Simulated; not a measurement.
Consider the formal exchange of groups at a Te–B bond: `O=CB[TeH]` + `C1[O][AlH][SiH2]1` → `[TeH]C1[O][AlH][SiH2]1` + `BC=O`.

Isolated molecules relaxed with PBE0-D4/def2-TZVP; ΔE leaves out vibrations. CCSD(T)/CBS is the MP2 limit (def2-TZVPP, def2-QZVPP) plus CCSD(T) − MP2 in def2-TZVPP, frozen cores. DFT in def2-TZVPP. B3LYP here is the variant with VWN-RPA as its local correlation; programs differ in this. def2 core potentials past Kr. For Te outer-core shells are correlated without core-valence functions, which leaves a few kJ/mol of doubt a bond. One conformer a species, not always the lowest.

Task: Is it downhill or uphill in electronic energy at CCSD(T)/CBS, and by how much? (Estimate.)

Result: Computed: Uphill: ΔE = +104.2 kJ/mol.

Task: What do these levels give: B3LYP-D4, ωB97X-V, r2SCAN, B3LYP, HF/def2-TZVPP, CCSD(T)/def2-TZVPP? (An estimate is asked.)

Result: The calculation gave: B3LYP-D4 104.6, ωB97X-V 107.0, r2SCAN 108.6, B3LYP 112.4, HF/def2-TZVPP 124.2, CCSD(T)/def2-TZVPP 107.8 kJ/mol.

Largest T1 diagnostic among the species: 0.021, so the coupled-cluster value is less sure than usual.

The D4 term adds −7.8 kJ/mol with B3LYP and −4.1 kJ/mol with PBE0; it sums over pairs of atoms, weighted by their polarisabilities, and B3LYP, whose exchange is more repulsive, gets the larger term. In def2-TZVPP, CCSD(T) changes the Hartree–Fock value by −16.4 kJ/mol (the triples alone add −4.3 kJ/mol) and MP2 changes it by −21.0 kJ/mol.

Wall-clock times of runs on species here (6 to 10 atoms): PBE0-D4/def2-TZVPP single point (4 runs), 1.1 to 5.5 s each; wB97X-V/def2-TZVPP single point (4 runs), 3.5 to 15 s each; PBE0-D4/def2-TZVP relaxation (4 runs), 15 s to 5.3 min each; CCSD(T)/def2-TZVPP single point (4 runs), 8 s to 5 min each. They ran on 2 to 4 threads of various Arm Neoverse and Intel Xeon processors. The hosts were shared, so the times are rough. The program was a development build.
